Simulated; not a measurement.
Q: The mean radii <r> (bohr) of the occupied orbitals of an atom or ion are listed with their occupations. All-electron calculation, scalar-relativistic Kohn-Sham, PBEsol, spin-polarised, spherical densities, finite nucleus; Fermi nuclear charge, rms radius of each element as measured or else 0.836 A^(1/3) + 0.57 fm. Program: a radial shooting solver on a logarithmic mesh with Libxc functionals.

orbital  occ.       <r>
1s up       1  0.009471
1s down     1  0.009471
2s up       1   0.03980
2s down     1   0.03980
2p up       3   0.04060
2p down     3   0.04060
3s up       1    0.1042
3s down     1    0.1042
3p up       3    0.1145
3p down     3    0.1145
3d up       5    0.1059
3d down     5    0.1059
4s up       1    0.2222
4s down     1    0.2222
4p up       3    0.2511
4p down     3    0.2511
4d up       5    0.2595
4d down     5    0.2595
4f up       7    0.2458
4f down     7    0.2458
5s up       1    0.4369
5s down     1    0.4369
5p up       3    0.5082
5p down     3    0.5082
5d up       5    0.5719
5d down     5    0.5718
6s up       1    0.8815
6s down     1    0.8800
5f up       7    0.6721
5f down     7    0.6710
6p up       3     1.098
6p down     3     1.095
6d up       5     1.483
6d down     3     1.480
7s up       1     2.057
7s down     1     2.059
7p up       3     3.082
7p down     1     3.190

Name the element and its charge. Open shells, if any, are filled with parallel spins first.

A: Z = 114, flerovium, charge 0: Fl in [Rn] 5f14 6d8 7s2 7p4. The 1s radius gives Z: for a bare nucleus <r> = (2 gamma + 1)/(2Z) with gamma = sqrt(1 - (Z/c)^2), 0.009254 bohr for Z = 114, and screening makes it slightly larger (0.009471 here). The occupations add up to 114, and the charge is Z minus that.

The run behind this took 0.4 s on one thread (processor not recorded).
